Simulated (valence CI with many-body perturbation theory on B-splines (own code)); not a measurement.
**Level structure of Lr22+**

Computed by valence CI with perturbative core correlation (CI+MBPT): three valence electrons over a frozen Dirac-Fock core [Xe] 4f14 5d10, a basis of 7 s, 7 p, 7 d, 7 f, 4 g, 2 h functions for each j, with the one-electron correlation potential Σ1, the two-electron term Σ2, the three-electron term Σ3, Breit, model QED; selected CI, second order for the rest, scaled by the run's own slope (own B-spline code, finite nucleus).

No measured spectrum was set against this ion. As an estimate, terms of the open shell hold to a few per cent of their energy, and close levels can change places; configurations with another count of f electrons can be misplaced by thousands of cm⁻¹. Excitations out of the core, of the other parity, are not computed and may begin above about 127 eV (a cautious bound); beyond it only levels of the ground parity were kept, without lifetimes.

Levels 91 to 135 of 198, with energies above the lowest level, (5f5/2 6s^2) J=5/2. "Leading %" is the weight of the configuration and term that name the level; weights of strongly mixed levels are sums over their largest components and can fall short. In the jj column 3d3/2^4 stands for four electrons in 3d with j = 3/2.

```csv
No.,Configuration,Term,J,E (eV),Leading %,Leading jj,Second component
91,5f²6p,⁴P°,1/2,55.724,45,5f5/2 5f7/2 6p1/2 (100 %),30 % 5f²6p ⁴D°
92,5f²6p,²F°,5/2,56.010,30,5f5/2 5f7/2 6p1/2 (93 %),17 % 5f²6p ⁴D°
93,5f²6p,⁴D°,3/2,57.444,40,5f5/2 5f7/2 6p1/2 (97 %),26 % 5f²6p ²P°
94,5f²6p,²F°,7/2,57.748,32,5f7/2^2 6p1/2 (99 %),32 % 5f²6p ⁴D°
95,5f²6p,²H°,11/2,58.170,45,5f7/2^2 6p1/2 (65 %),32 % 5f²6p ²I°
96,5f²6p,²G°,9/2,58.445,34,5f7/2^2 6p1/2 (99 %),29 % 5f²6p ²H°
97,5f²6p,²K°,13/2,58.746,36,5f7/2^2 6p1/2 (82 %),35 % 5f²6p ²I°
98,5f²6p,²P°,3/2,60.367,30,5f7/2^2 6p1/2 (96 %),22 % 5f²6p ⁴P°
99,5f²6p,²F°,5/2,60.727,36,5f7/2^2 6p1/2 (96 %),30 % 5f²6p ²D°
100,6s6p²,⁴P,1/2,62.040,54,6s 6p1/2^2 (98 %),29 % 6s6p² ²S
101,5f²6p,²P°,1/2,65.727,84,5f7/2^2 6p1/2 (91 %),11 % 5f²6p ⁴D°
102,6s²6p,²P°,3/2,68.002,99,6s^2 6p3/2 (99 %),
103,5f6p²,²F°,5/2,75.617,39,5f5/2 6p1/2^2 (98 %),31 % 5f6p² ⁴G°
104,5f6s6p,⁴F,7/2,76.590,42,5f5/2 6s 6p3/2 (98 %),26 % 5f6s6p ⁴G
105,5f6s6p,⁴F,5/2,76.791,48,5f5/2 6s 6p3/2 (100 %),23 % 5f6s6p ⁴D
106,5f6s6p,⁴D,3/2,77.543,62,5f5/2 6s 6p3/2 (100 %),31 % 5f6s6p ⁴F
107,5f6s6p,⁴G,9/2,78.032,52,5f5/2 6s 6p3/2 (86 %),27 % 5f6s6p ²G
108,5f6s6p,⁴D,1/2,78.185,100,5f5/2 6s 6p3/2 (100 %),
109,5f6p²,²F°,7/2,80.681,35,5f7/2 6p1/2^2 (98 %),18 % 5f6p² ⁴D°
110,5f6s6p,²F,5/2,80.792,62,5f5/2 6s 6p3/2 (77 %),26 % 5f6s6p ⁴D
111,5f6s6p,⁴G,11/2,81.368,100,5f7/2 6s 6p3/2 (100 %),
112,5f6s6p,²F,7/2,81.522,43,5f7/2 6s 6p3/2 (96 %),28 % 5f6s6p ⁴D
113,5f6s6p,²G,9/2,81.790,55,5f7/2 6s 6p3/2 (87 %),44 % 5f6s6p ⁴F
114,5f6s6p,²G,7/2,82.346,71,5f5/2 6s 6p3/2 (95 %),14 % 5f6s6p ⁴G
115,5f6s6p,²D,3/2,82.625,62,5f5/2 6s 6p3/2 (77 %),21 % 5f6s6p ⁴D
116,5f6s6p,²F,5/2,83.052,44,5f7/2 6s 6p3/2 (78 %),42 % 5f6s6p ²D
117,5f6s6p,²D,3/2,84.633,94,5f7/2 6s 6p3/2 (78 %),5 % 5f6s6p ⁴D
118,5f6s6p,²F,7/2,85.784,65,5f7/2 6s 6p3/2 (98 %),16 % 5f6s6p ²G
119,5f6s6p,²G,9/2,86.635,81,5f7/2 6s 6p3/2 (98 %),12 % 5f6s6p ⁴G
120,5f6s6p,²D,5/2,87.264,77,5f7/2 6s 6p3/2 (98 %),9 % 5f6s6p ⁴D
121,5f²6p,⁴H°,7/2,89.928,36,5f5/2^2 6p3/2 (98 %),22 % 5f²6p ²G°
122,5f²6p,⁴H°,9/2,90.182,33,5f5/2^2 6p3/2 (95 %),29 % 5f²6p ²H°
123,5f²6p,⁴I°,11/2,91.444,33,5f5/2^2 6p3/2 (92 %),30 % 5f²6p ²I°
124,5f²6p,⁴G°,5/2,91.446,73,5f5/2^2 6p3/2 (98 %),19 % 5f²6p ²F°
125,5f²6p,⁴D°,1/2,91.680,71,5f5/2^2 6p3/2 (96 %),24 % 5f²6p ²P°
126,5f²6p,⁴F°,3/2,91.705,34,5f5/2^2 6p3/2 (94 %),26 % 5f²6p ⁴D°
127,5f²6p,⁴G°,7/2,92.854,28,5f5/2^2 6p3/2 (90 %),22 % 5f²6p ²G°
128,5f²6p,⁴F°,5/2,92.992,41,5f5/2^2 6p3/2 (83 %),11 % 5f²6p ⁴D°
129,5f²6p,⁴G°,9/2,94.102,40,5f5/2 5f7/2 6p3/2 (99 %),30 % 5f²6p ²H°
130,5f²6p,²H°,11/2,94.228,34,5f5/2 5f7/2 6p3/2 (95 %),32 % 5f²6p ⁴H°
131,5f²6p,⁴I°,13/2,94.823,67,5f5/2 5f7/2 6p3/2 (95 %),18 % 5f²6p ⁴H°
132,5f²6p,⁴D°,3/2,95.278,58,5f5/2 5f7/2 6p3/2 (95 %),36 % 5f²6p ²D°
133,5f²6p,⁴G°,7/2,95.304,39,5f5/2 5f7/2 6p3/2 (98 %),26 % 5f²6p ⁴F°
134,5f²6p,⁴G°,11/2,95.460,39,5f5/2 5f7/2 6p3/2 (88 %),30 % 5f²6p ²I°
135,5f²6p,²G°,7/2,95.559,35,5f5/2 5f7/2 6p3/2 (94 %),30 % 5f²6p ²F°
```

Where two levels of one J and parity lie close, their mixing, g and order are uncertain.

Time and hardware: the calculation behind this took 2 min of wall time on one thread of Intel Xeon at 2.3 GHz. The host was shared, so the time is rough.
